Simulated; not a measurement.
Four-centre ligand exchange

Start structure (CH₆Cl₂OSi, closed shell), relaxed at PBE0-D4/def2-TZVP:

```xyz
11
angstrom
Si -0.7144 -0.3888 -1.9652
Cl 1.2535 0.1556 -2.1859
H -1.2764 -0.4716 -3.3287
H -0.7984 -1.6644 -1.2389
Cl -1.7482 1.0668 -0.9762
H 1.4286 -0.4863 0.5015
O 0.5843 -0.6328 0.9351
C 0.3758 0.4025 1.8710
H -0.6074 0.2413 2.3133
H 0.3803 1.3922 1.4006
H 1.1223 0.3854 2.6737
```

The step: SiH₂Cl₂ ([Cl][SiH2][Cl]) + CH₄O ([CH3][OH]) → CH₅ClOSi ([CH3][O][SiH2][Cl]) + HCl; bonds formed: Si1–O7, Cl2–H6; bonds broken: Si1–Cl2, H6–O7. Program: an electronic-structure code. Basis: def2-TZVPP and def2-QZVPP. Cores are frozen in the correlated methods. Extrapolation: Hartree–Fock as exp(−7.88 √X), correlation as X^−2.97. Energies below are by CCSD(T) at an estimated basis limit (MP2 extrapolated from triple and quadruple zeta, plus CCSD(T) − MP2 in triple zeta).

What are the electronic barrier and the energy of the step, from the start structure to the end structure? (Judge from chemistry; the value comes from the calculation.)

The calculation gives: Barrier 0.828 eV; step energy -0.163 eV (downhill); reverse barrier, their difference, 0.992 eV. Barrier and step energy count from the start structure, the reverse barrier from the end structure.

The saddle point: One imaginary mode of 196i cm⁻¹.
| pair | start (Å) | saddle (Å) | end (Å) |
| --- | --- | --- | --- |
| Si1–O7 | 3.19 | 1.79 | 1.64 |
| Cl2–H6 | 2.77 | 1.78 | 1.30 |
| Si1–Cl2 | 2.05 | 2.54 | 4.32 |
| H6–O7 | 0.96 | 1.05 | 1.81 |

Zero-point energy (harmonic, PBE0-D4): ZPE is 1.990 eV at the start and 1.978 eV at the saddle, so the barrier goes from 0.828 to 0.816 eV.

T1 diagnostic: at most 0.011.

The step is the kind of ligand exchange by which a precursor binds to a hydroxyl group, or is hydrolysed, in atomic layer deposition of oxides.

Labels in which every atom is bracketed show which atoms are joined, not bond orders.

For scale, one of the runs: CCSD(T)/def2-TZVPP, 272 basis functions, launched by `dft run in.yaml --threads 8 --pin off --events-out ev --progress --plain --max-ram 19148MiB`. Hardware: 8 CPU threads of an Arm Neoverse V2, shared host. Wall time 2.1 min; peak host memory 6.9 GiB.
